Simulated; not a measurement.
Db III, 103 electrons, occupied as [Rn] 5f14 6d2 7s1. Method: Dirac Kohn-Sham, BLYP, spin-unpolarised, spherical densities, finite nucleus; open shells fill j = l - 1/2 first; Fermi nuclear charge, rms radius 5.96 fm (estimated from 0.836 A^(1/3) + 0.57 fm); computed with a radial shooting solver on a logarithmic mesh with Libxc functionals.

Unscreened Slater integrals over Kohn-Sham orbitals (cm^-1). Large and small components are both included. Empty in this configuration: 6d5/2.

integral,value
"F0(6d3/2,6d3/2)",93931
"F2(6d3/2,6d3/2)",49564
"F0(6d3/2,7s1/2)",78812
"G2(6d3/2,7s1/2)",29063
"F0(6d3/2,5f7/2)",117680
"F2(6d3/2,5f7/2)",35564
"G3(6d3/2,5f7/2)",13210
"G5(6d3/2,5f7/2)",10142
"F0(6d3/2,5f5/2)",118090
"F2(6d3/2,5f5/2)",34610
"G1(6d3/2,5f5/2)",15201
"G3(6d3/2,5f5/2)",12234
"F0(6d3/2,6d5/2)",91031
"F2(6d3/2,6d5/2)",47897
"G2(6d3/2,6d5/2)",47724
"G4(6d3/2,6d5/2)",31621
"F0(7s1/2,7s1/2)",70988
"F0(7s1/2,5f7/2)",89849
"G3(7s1/2,5f7/2)",4592.0
"F0(7s1/2,5f5/2)",90061
"G3(7s1/2,5f5/2)",4373.2
"F0(7s1/2,6d5/2)",77341
"G2(7s1/2,6d5/2)",31462
"F0(5f7/2,5f7/2)",218150
"F2(5f7/2,5f7/2)",109040
"F4(5f7/2,5f7/2)",71688
"F6(5f7/2,5f7/2)",52856
"F0(5f7/2,5f5/2)",221220
"F2(5f7/2,5f5/2)",110610
"F4(5f7/2,5f5/2)",72762
"G2(5f7/2,5f5/2)",110360
"G4(5f7/2,5f5/2)",72629
"G6(5f7/2,5f5/2)",53574
"F0(5f7/2,6d5/2)",111510
"F2(5f7/2,6d5/2)",31565
"F4(5f7/2,6d5/2)",15579
"G1(5f7/2,6d5/2)",13456
"G3(5f7/2,6d5/2)",10886
"G5(5f7/2,6d5/2)",8424.9
"F0(5f5/2,5f5/2)",224430
"F2(5f5/2,5f5/2)",112360
"F4(5f5/2,5f5/2)",73984
"F0(5f5/2,6d5/2)",111850
"F2(5f5/2,6d5/2)",30664
"F4(5f5/2,6d5/2)",14889
"G1(5f5/2,6d5/2)",12132
"G3(5f5/2,6d5/2)",10046
"G5(5f5/2,6d5/2)",7835.9
"F0(6d5/2,6d5/2)",88429
"F2(6d5/2,6d5/2)",46664
"F4(6d5/2,6d5/2)",30894

Cost: the calculation behind this took 0.2 s on one thread (processor not recorded).
